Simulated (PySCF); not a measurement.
Species: C6H12OP (charge +1).
Bonds: C1–P2, P2–C3, C3–C4, C4–C5, C5–O6 (double), C5–C7, C7–C8, P2–C8. Hydrogens: H9, H10, H11 on C1; H12 on P2; H13, H14 on C3; H15, H16 on C4; H17, H18 on C7; H19, H20 on C8.

The same species was optimised twice, with GFN2-xTB and with PBE0-D3(BJ)/def2-SVP (PySCF), and the same property calculations (PySCF, gas phase) were run on both structures.

```
  coordinate  GFN2-xTB  PBE0-D3(BJ)/def2-SVP  change
   C1–P2 (Å)     1.801                 1.794  -0.007
   P2–C8 (Å)     1.812                 1.806  -0.006
   P2–C3 (Å)     1.812                 1.807  -0.005
   C5=O6 (Å)     1.194                 1.199  +0.005
   C3–C4 (Å)     1.535                 1.534  -0.001
   C7–C8 (Å)     1.535                 1.534  -0.001
   C4–C5 (Å)     1.525                 1.526  +0.001
   C5–C7 (Å)     1.525                 1.526  +0.001
C3–C4–C5 (°)     111.1                 114.4    +3.3
C5–C7–C8 (°)     111.1                 114.3    +3.2
C4–C5–C7 (°)     114.3                 117.0    +2.7
P2–C3–C4 (°)     109.4                 111.2    +1.8
P2–C8–C7 (°)     109.4                 111.1    +1.7
O6–C5–C7 (°)     122.8                 121.5    -1.3
C4–C5–O6 (°)     122.9                 121.5    -1.4
C3–P2–C8 (°)     106.2                 105.4    -0.8
```

Rotational constants: A = 3278, B = 1207, C = 1003 MHz (GFN2-xTB) against A = 3419, B = 1165, C = 959.8 MHz (PBE0-D3(BJ)/def2-SVP). Point groups within 0.08 Å: Cs and Cs.

On the GFN2-xTB structure: HOMO (eV) -11.25 [PBE0/pcSseg-1]; LUMO (eV) -4.81 [PBE0/pcSseg-1]; GIAO shielding of C1 (ppm) 181.0 [PBE0/pcSseg-1]; GIAO shielding of P2 (ppm) 341.2 [PBE0/pcSseg-1]; GIAO shielding of C3/C8 (mean) (ppm) 162.5 [PBE0/pcSseg-1]; GIAO shielding of C4/C7 (mean) (ppm) 148.0 [PBE0/pcSseg-1]; GIAO shielding of C5 (ppm) -14.2 [PBE0/pcSseg-1]; GIAO shielding of O6 (ppm) -399.8 [PBE0/pcSseg-1].

What do these properties become on the PBE0-D3(BJ)/def2-SVP structure?

```csv
property,level,on GFN2-xTB,on PBE0-D3(BJ)/def2-SVP,change
HOMO (eV),PBE0/pcSseg-1,-11.25,-11.23,+0.02
LUMO (eV),PBE0/pcSseg-1,-4.81,-4.82,-0.01
"energy, GFN2-xTB geometry as zero (kcal/mol)",PBE0/pcSseg-1,0.0,-0.9,-0.9
GIAO shielding of C1 (ppm),PBE0/pcSseg-1,181.0,180.1,-0.9
GIAO shielding of P2 (ppm),PBE0/pcSseg-1,341.2,339.5,-1.7
GIAO shielding of C3/C8 (mean) (ppm),PBE0/pcSseg-1,162.5,163.5,+1.0
GIAO shielding of C4/C7 (mean) (ppm),PBE0/pcSseg-1,148.0,147.9,-0.1
GIAO shielding of C5 (ppm),PBE0/pcSseg-1,-14.2,-12.4,+1.8
GIAO shielding of O6 (ppm),PBE0/pcSseg-1,-399.8,-415.9,-16.1
```

The heavy atoms differ by 0.106 Å rms after alignment. Among bonds between heavy atoms C1–P2 and P2–C8 change most and about equally (-0.007 to -0.006 Å). Changes are differences of the printed values. Neither structure is proved a minimum here. Isolated species at its PBE0-D3(BJ)/def2-SVP geometry (one conformer only).

Wall time of the runs with 20 atoms in the input: PBE0/pcSseg-1 NMR shielding (2 runs), 42 to 66 s each; PBE0-D3(BJ)/def2-SVP geometry optimisation, 1.7 min. They ran on one thread of Arm Neoverse N1 or Arm Neoverse V1. The times give a sense of scale, and aren't a controlled comparison. The hosts were shared with other jobs.
